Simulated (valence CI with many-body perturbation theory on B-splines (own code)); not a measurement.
# Forbidden lines of Cf XCI

Method: configuration interaction combined with many-body perturbation theory (CI+MBPT): six valence electrons over a frozen Dirac-Fock core [He], radial functions for each j: 9 s, 9 p, 8 d, 6 f, 3 g, 1 h, with the one-electron correlation potential Σ1, the two-electron term Σ2, the three-electron term Σ3, Breit, model QED; selected CI, second order for the rest, scaled by the run's own slope (own B-spline code, finite nucleus).

The last digits are not significant, and no measured levels were compared; by estimate large intervals hold to a few tenths of a per cent, small ones and those within an open d or f shell to about a per cent. Among the levels kept, up to 1800 cm⁻¹ of a level comes from second order outside the variational space, and about a tenth of that is noise between levels of different J, which matters for small intervals.

Lines 1 to 50 of 50 in falling wavelength, among levels below 21468 eV, chosen from the decays that carry over 1 % of a level's rate. Wavelengths and rates use the calculated energies. Electric multipoles are in the length gauge with retardation, E1 and E2 with the static RPA response of the core. M1 uses the relativistic operator with retardation. S is in atomic units (e²a₀⁴ for E2 and M2, e²a₀⁶ for E3), for M1 in squared Bohr magnetons. Weak lines are less certain than strong ones. Lines between different terms over intervals too small for the method are left out, as are lines whose strength nearly cancels. The highest levels of a list are the least certain.

Levels are named by their leading jj configuration (3d3/2^4 stands for four electrons in 3d with j = 3/2), which in mixed levels can hold well under half, so a name can repeat and another be missing. Letters in brackets count levels of one name in rising energy.

| λ vac (nm) | Upper | Lower | Type | A (s⁻¹) | S (a.u.) |
| --- | --- | --- | --- | --- | --- |
| 13.10 | (2s^2 2p1/2^2 2p3/2^2) J=0 | (2s^2 2p1/2^2 2p3/2^2) J=2 | E2 | 2.24e+02 | 7.71e-06 |
| 0.2328 | (2s^2 2p1/2 2p3/2^3) J=1 | (2s^2 2p1/2^2 2p3/2^2) J=0 | M1 | 4.25e+11 | 5.97e-01 |
| 0.2322 | (2s^2 2p1/2 2p3/2^3) J=2 | (2s^2 2p1/2^2 2p3/2^2) J=0 | E2 | 7.85e+09 | 2.36e-06 |
| 0.2296 | (2s^2 2p1/2 2p3/2^2 3p1/2) J=1 [a] | (2s^2 2p1/2^2 2p3/2 3p1/2) J=1 | M1 | 1.10e+12 | 1.49e+00 |
| 0.2296 | (2s^2 2p1/2 2p3/2^2 3p1/2) J=1 [a] | (2s^2 2p1/2^2 2p3/2 3p1/2) J=2 | M1 | 2.22e+11 | 2.98e-01 |
| 0.2293 | (2s^2 2p1/2 2p3/2^2 3p1/2) J=2 [a] | (2s^2 2p1/2^2 2p3/2 3p1/2) J=2 | M1 | 9.93e+11 | 2.22e+00 |
| 0.2288 | (2s^2 2p1/2 2p3/2^2 3p1/2) J=3 | (2s^2 2p1/2^2 2p3/2 3p1/2) J=2 | M1 | 2.18e+11 | 6.79e-01 |
| 0.2288 | (2s^2 2p1/2 2p3/2^3) J=1 | (2s^2 2p1/2^2 2p3/2^2) J=2 | M1 | 1.11e+12 | 1.48e+00 |
| 0.2288 | (2s^2 2p1/2 2p3/2^3) J=1 | (2s^2 2p1/2^2 2p3/2^2) J=2 | E2 | 2.14e+10 | 3.59e-06 |
| 0.2281 | (2s^2 2p1/2 2p3/2^3) J=2 | (2s^2 2p1/2^2 2p3/2^2) J=2 | M1 | 6.61e+11 | 1.45e+00 |
| 0.2281 | (2s^2 2p1/2 2p3/2^3) J=2 | (2s^2 2p1/2^2 2p3/2^2) J=2 | E2 | 2.97e+10 | 8.20e-06 |
| 0.2260 | (2s^2 2p3/2^4) J=0 | (2s^2 2p1/2 2p3/2^3) J=2 | E2 | 8.93e+10 | 4.71e-06 |
| 0.2256 | (2s^2 2p1/2 2p3/2^2 3p1/2) J=2 [b] | (2s^2 2p1/2^2 2p3/2 3p1/2) J=1 | M1 | 3.31e+11 | 7.04e-01 |
| 0.2256 | (2s^2 2p1/2 2p3/2^2 3p1/2) J=2 [b] | (2s^2 2p1/2^2 2p3/2 3p1/2) J=2 | M1 | 2.28e+11 | 4.85e-01 |
| 0.2254 | (2s^2 2p3/2^4) J=0 | (2s^2 2p1/2 2p3/2^3) J=1 | M1 | 2.73e+12 | 1.16e+00 |
| 0.2252 | (2s^2 2p1/2 2p3/2^2 3p1/2) J=1 [b] | (2s^2 2p1/2^2 2p3/2 3p1/2) J=1 | M1 | 1.14e+11 | 1.45e-01 |
| 0.2251 | (2s^2 2p1/2 2p3/2^2 3p1/2) J=1 [b] | (2s^2 2p1/2^2 2p3/2 3p1/2) J=2 | M1 | 5.73e+11 | 7.27e-01 |
| 0.2218 | (2s^2 2p1/2 2p3/2^2 3p1/2) J=0 | (2s^2 2p1/2^2 2p3/2 3p1/2) J=1 | M1 | 7.00e+11 | 2.83e-01 |
| 0.08238 | (2s^2 2p1/2^2 2p3/2 3p1/2) J=2 | (2s^2 2p1/2^2 2p3/2^2) J=0 | E2 | 2.68e+12 | 4.54e-06 |
| 0.08237 | (2s^2 2p1/2^2 2p3/2 3p1/2) J=1 | (2s^2 2p1/2^2 2p3/2^2) J=0 | M1 | 3.68e+11 | 2.29e-02 |
| 0.08205 | (2s^2 2p1/2 2p3/2^2 3p1/2) J=1 [a] | (2s^2 2p1/2 2p3/2^3) J=2 | E2 | 1.39e+12 | 1.38e-06 |
| 0.08205 | (2s^2 2p1/2 2p3/2^2 3p1/2) J=1 [a] | (2s^2 2p1/2 2p3/2^3) J=2 | M1 | 1.88e+11 | 1.16e-02 |
| 0.08201 | (2s^2 2p1/2 2p3/2^2 3p1/2) J=2 [a] | (2s^2 2p1/2 2p3/2^3) J=2 | M1 | 6.54e+11 | 6.69e-02 |
| 0.08196 | (2s^2 2p1/2 2p3/2^2 3p1/2) J=1 [a] | (2s^2 2p1/2 2p3/2^3) J=1 | E2 | 1.39e+12 | 1.38e-06 |
| 0.08196 | (2s^2 2p1/2 2p3/2^2 3p1/2) J=1 [a] | (2s^2 2p1/2 2p3/2^3) J=1 | M1 | 9.48e+11 | 5.80e-02 |
| 0.08195 | (2s^2 2p1/2 2p3/2^2 3p1/2) J=3 | (2s^2 2p1/2 2p3/2^3) J=2 | E2 | 8.26e+12 | 1.91e-05 |
| 0.08195 | (2s^2 2p1/2 2p3/2^2 3p1/2) J=3 | (2s^2 2p1/2 2p3/2^3) J=2 | M1 | 1.90e+11 | 2.71e-02 |
| 0.08193 | (2s^2 2p1/2 2p3/2^2 3p1/2) J=2 [a] | (2s^2 2p1/2 2p3/2^3) J=1 | E2 | 6.21e+12 | 1.02e-05 |
| 0.08186 | (2s^2 2p1/2 2p3/2^2 3p1/2) J=3 | (2s^2 2p1/2 2p3/2^3) J=1 | E2 | 1.38e+12 | 3.17e-06 |
| 0.08186 | (2s^2 2p1/2^2 2p3/2 3p1/2) J=2 | (2s^2 2p1/2^2 2p3/2^2) J=2 | E2 | 9.70e+12 | 1.59e-05 |
| 0.08186 | (2s^2 2p1/2^2 2p3/2 3p1/2) J=2 | (2s^2 2p1/2^2 2p3/2^2) J=2 | M1 | 5.64e+11 | 5.74e-02 |
| 0.08186 | (2s^2 2p1/2^2 2p3/2 3p1/2) J=1 | (2s^2 2p1/2^2 2p3/2^2) J=2 | E2 | 6.99e+12 | 6.88e-06 |
| 0.08186 | (2s^2 2p1/2^2 2p3/2 3p1/2) J=1 | (2s^2 2p1/2^2 2p3/2^2) J=2 | M1 | 9.40e+11 | 5.74e-02 |
| 0.08153 | (2s^2 2p1/2 2p3/2^2 3p1/2) J=2 [b] | (2s^2 2p1/2 2p3/2^3) J=2 | E2 | 4.79e+12 | 7.71e-06 |
| 0.08153 | (2s^2 2p1/2 2p3/2^2 3p1/2) J=2 [b] | (2s^2 2p1/2 2p3/2^3) J=2 | M1 | 3.77e+11 | 3.79e-02 |
| 0.08147 | (2s^2 2p1/2 2p3/2^2 3p1/2) J=1 [b] | (2s^2 2p1/2 2p3/2^3) J=2 | E2 | 3.57e+12 | 3.43e-06 |
| 0.08147 | (2s^2 2p1/2 2p3/2^2 3p1/2) J=1 [b] | (2s^2 2p1/2 2p3/2^3) J=2 | M1 | 4.84e+11 | 2.91e-02 |
| 0.08145 | (2s 2p1/2^2 2p3/2^2 3p1/2) J=0 | (2s 2p1/2^2 2p3/2^3) J=2 | E2 | 7.14e+12 | 2.28e-06 |
| 0.08145 | (2s^2 2p1/2 2p3/2^2 3p1/2) J=2 [b] | (2s^2 2p1/2 2p3/2^3) J=1 | E2 | 1.38e+12 | 2.21e-06 |
| 0.08145 | (2s^2 2p1/2 2p3/2^2 3p1/2) J=2 [b] | (2s^2 2p1/2 2p3/2^3) J=1 | M1 | 2.73e+11 | 2.73e-02 |
| 0.08139 | (2s^2 2p1/2 2p3/2^2 3p1/2) J=1 [b] | (2s^2 2p1/2 2p3/2^3) J=1 | E2 | 3.58e+12 | 3.42e-06 |
| 0.08139 | (2s^2 2p1/2 2p3/2^2 3p1/2) J=1 [b] | (2s^2 2p1/2 2p3/2^3) J=1 | M1 | 9.74e+10 | 5.84e-03 |
| 0.08103 | (2s^2 2p1/2 2p3/2^2 3p1/2) J=0 | (2s^2 2p1/2 2p3/2^3) J=2 | E2 | 7.16e+12 | 2.23e-06 |
| 0.08095 | (2s^2 2p1/2 2p3/2^2 3p1/2) J=0 | (2s^2 2p1/2 2p3/2^3) J=1 | M1 | 5.64e+11 | 1.11e-02 |
| 0.07442 | (2s^2 2p1/2^2 2p3/2 3p3/2) J=2 | (2s^2 2p1/2^2 2p3/2^2) J=0 | E2 | 3.00e+12 | 3.06e-06 |
| 0.07420 | (2s^2 2p1/2^2 2p3/2 3p3/2) J=3 | (2s^2 2p1/2^2 2p3/2^2) J=2 | E2 | 5.95e+12 | 8.37e-06 |
| 0.07419 | (2s^2 2p1/2^2 2p3/2 3p3/2) J=1 | (2s^2 2p1/2^2 2p3/2^2) J=2 | E2 | 5.96e+12 | 3.59e-06 |
| 0.07382 | (2s^2 2p1/2^2 2p3/2 3p3/2) J=0 | (2s^2 2p1/2^2 2p3/2^2) J=2 | E2 | 1.51e+13 | 2.96e-06 |
| 0.07198 | (2s^2 2p1/2^2 2p3/2 3d5/2) J=4 | (2s^2 2p1/2^2 2p3/2^2) J=2 | M2 | 7.20e+11 | 1.12e-06 |
| 0.07198 | (2s^2 2p1/2^2 2p3/2 3d5/2) J=4 | (2s^2 2p1/2^2 2p3/2^2) J=2 | E3 | 5.51e+10 | 1.58e-07 |

Cost: the calculation behind this took 3.9 min on one thread of Intel Xeon at 2.3 GHz. The host was shared with other jobs, which can slow a run.
